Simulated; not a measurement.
Polarisability of the seaborgium ion Sg3+, [Rn] 5f14 6d3, at imaginary frequency. All-electron calculation, scalar-relativistic Kohn-Sham, LB94 model potential, spin-polarised, spherical densities, finite nucleus; open shells are filled with parallel spins first (spin-orbit coupling, left out, can overturn this in heavy ions); Fermi nuclear charge, rms radius 5.97 fm (estimated from 0.836 A^(1/3) + 0.57 fm). Program: a radial shooting solver on a logarithmic mesh with Libxc functionals. Response by self-consistent Sternheimer equations with the Hartree and adiabatic LDA kernel, the relativistic mass of each level held fixed and spin-orbit coupling left out.

w (hartree),alpha1(iw) (bohr^3)
0.00266,9.953
0.0143,9.947
0.0360,9.915
0.0697,9.813
0.118,9.572
0.186,9.100
0.280,8.334
0.413,7.295
0.605,6.073
0.892,4.768
1.35,3.461
2.12,2.246
3.59,1.237
6.94,0.5150
17.5,0.1208

Static values: alpha1 = 9.953 bohr^3 (1.475 angstrom^3; uncoupled 15.67). C6 = 67.21, triple-dipole C9 = 433.5 atomic units. One-pole (London) frequency 4 C6 / (3 alpha1^2) = 0.905 hartree, against 1.349 for minus the highest occupied eigenvalue.

Run time: the run behind this took 2.5 s of wall time on one thread (processor not recorded).
